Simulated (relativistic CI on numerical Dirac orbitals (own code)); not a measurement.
Computed by Dirac-Coulomb-Breit CI, orbitals from a KLI potential per configuration, model QED, unscaled Slater integrals (own radial code, finite nucleus).

The strongest absorption lines from the ground level of an ion, among the configurations computed and to levels below about 603 eV (vacuum wavelength in nm, gf): 2.2839 (4.7), 2.2993 (3.1), 2.3018 (4.1), 2.3045 (1.7), 2.3131 (2.2), 2.3415 (5.7), 2.3468 (1.8), 2.3510 (1.2).

Q: Which ion is it?
A. Hs64+
B. No60+
C. Cm54+
D. Hs66+

A: D. Hs66+ has 42 electrons and the ground level 4s2 4p6 4d6 3F_4; the strongest line goes to 4s2 4p6 4d5 4f 3G°_5. The pattern of lines fixes the number of electrons, and along that sequence the line energies rise steadily with the charge (about as its square where n changes within one kind of shell, about linearly where n is kept but much faster in heavy ions where fine structure, which grows about as Z⁴, sets the gap, and irregularly where shells cross), which fixes Z. Configurations outside the model, such as inner-shell arrays, can give stronger lines. At this charge energies of transitions that change n are usually good to better than 1 %, and those within a shell (Δn = 0) to a few per cent.

LS names give the leading component of a level, which can be under half, so a name can repeat, a term be missing and a line seem to break the LS rules.

Run time: the calculation behind this took 2.5 s (wall time) on one thread (processor not recorded).
